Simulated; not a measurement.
Results at the PBE0-D4/def2-TZVP geometry: HOMO–LUMO gap (ωB97M-V/def2-TZVPP) 11.97 eV; HOMO energy (PBE/def2-TZVPP) -6.53 eV; HOMO energy (B3LYP/def2-TZVPP) -7.67 eV.

Each molecule was computed in one conformer, which needn't be the lowest.

Task: Which molecule gave them?
A. `O=C1N[SiH]1F`
B. `C#CC=S`
C. `[O]1[SiH2][GeH2]1`
D. `N[SiH](Br)CF`

Result: D. The others give `C#CC=S`: 8.11, -5.56, -6.59; `[O]1[SiH2][GeH2]1`: 9.75, -5.95, -6.82; `O=C1N[SiH]1F`: 10.43, -5.81, -6.94.

B3LYP here is the variant with VWN-RPA as its local correlation; programs differ in this.

Wall times of runs on species here: PBE0-D4/def2-TZVP vibrational analysis (3 runs), 45 to 85 s each. They ran on 2 threads of Arm Neoverse V2. Shared hosts; development build.
